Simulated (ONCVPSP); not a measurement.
## Cutoff test, einsteinium (Es), ONCV

- Element: Es (Z = 99)
- Generator: ONCVPSP 4.0.1
- Type: optimised norm-conserving Vanderbilt (ONCV)
- Functional: PBE
- Relativity: scalar-relativistic
- Frozen core: [Xe] 4f14 5d10
- Valence charge: 21
- Reference configuration: 5f10 6s2 6p6 6d1 7s2
- Partial waves: 6s+7s: rc 2.25 bohr, ncon 4, nbas 8, qcut 4.6 1/bohr, 2 projectors; 6p: rc 2.25 bohr, ncon 4, nbas 9, qcut 5.6 1/bohr, 1 projector; 6d: rc 3.15 bohr, ncon 3, nbas 8, qcut 5.2 1/bohr, 3 projectors, debl 3.9 Ha; 5f: rc 1.50 bohr, ncon 4, nbas 8, qcut 10.3 1/bohr, local
- Local potential: the f channel
- Core correction: Teter function, fcfact 5.5, rcfact 1.55

**Question.** For each optimised wave give the share of its norm inside rc, the residual kinetic energy above qcut (Ha) and the cutoffs (Ha) for errors of 10, 1, 0.1 and 0.01 mHa per electron.

**Answer.**

```
         wave  norm inside rc  residual KE  10 mHa  1 mHa  0.1 mHa  0.01 mHa
           6s           0.981      5.1e-05     3.3    7.2      9.8      31.3
           7s           0.104      1.2e-04     2.9    7.9     11.4      39.0
           6p           0.884      4.8e-06     4.8    8.9     12.7      14.8
           6d           0.577      8.4e-10     4.6    6.5      8.2       9.6
d projector 2           0.165      6.0e-06     7.4   10.5     12.2      14.1
d projector 3           0.128      1.6e-03    11.6   14.7     21.9      38.0
           5f           0.821      9.6e-05    41.4   47.4     54.0     118.4
```

The occupied waves need 47 Ha and 54 Ha for 1 and 0.1 mHa. Note: ghosts flagged at negative energy: s at -115.4 eV, p at -61.3 eV; GHOST(+) flagged for d at 221.7 eV. A true bound ghost makes a file unfit for plane-wave use.

The ONCVPSP run behind this needed 6.7 s of wall time on one thread (processor not recorded).
